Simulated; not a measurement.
Problem. Excited configurations of Pu2+: one electron is placed in a higher orbital outside [Rn] 5f5. The ground configuration is [Rn] 5f6. All-electron calculation, Dirac Kohn-Sham, LDA (Slater exchange, Perdew-Wang correlation), spin-unpolarised, spherical densities, point nucleus; open shells fill j = l - 1/2 first. Program: a radial shooting solver on a logarithmic mesh with Libxc functionals. Excitation = E - E(ground); binding = E(ion) - E, where the ion is the core of charge +3; n* = 3/sqrt(2 binding) in atomic units, and the quantum defect is n - n*.

outer orbital  excitation (eV)  binding (eV)     n*  quantum defect  eigenvalue (eV)  <r> (bohr)
6d3/2                    2.845        19.114  2.531           3.469          -14.948       2.609
6f5/2                   14.148         7.810  3.960           2.040           -6.223       5.846
7s1/2                    2.371        19.587  2.500           4.500          -16.484       3.349
7p1/2                    6.589        15.369  2.823           4.177          -12.809       3.909
7f5/2                   16.795         5.163  4.870           2.130           -4.295       10.14

Estimate the row for 7d3/2.

Solution. excitation (eV) 12.841; binding (eV) 9.118; n* 3.665; quantum defect 3.335; eigenvalue (eV) -7.612; <r> (bohr) 6.024. The Delta-SCF ionisation energy is 21.958 eV (NIST Atomic Spectra Database: 21.1 eV, semi-empirical). Self-interaction in the functional shifts the binding energies and quantum defects, so they are the method's values and not measured ones. Spin polarisation and multiplet splitting are left out, so open shells lie too high by an amount that depends on their filling.

Beside tabulated values, note that spin-unpolarised runs miss the spin-polarisation part of the exchange energy of open shells.

Time and hardware: 8 timed runs behind this needed 0.28 to 0.31 s of wall time each (median 0.29 s), on one thread (processor not recorded).
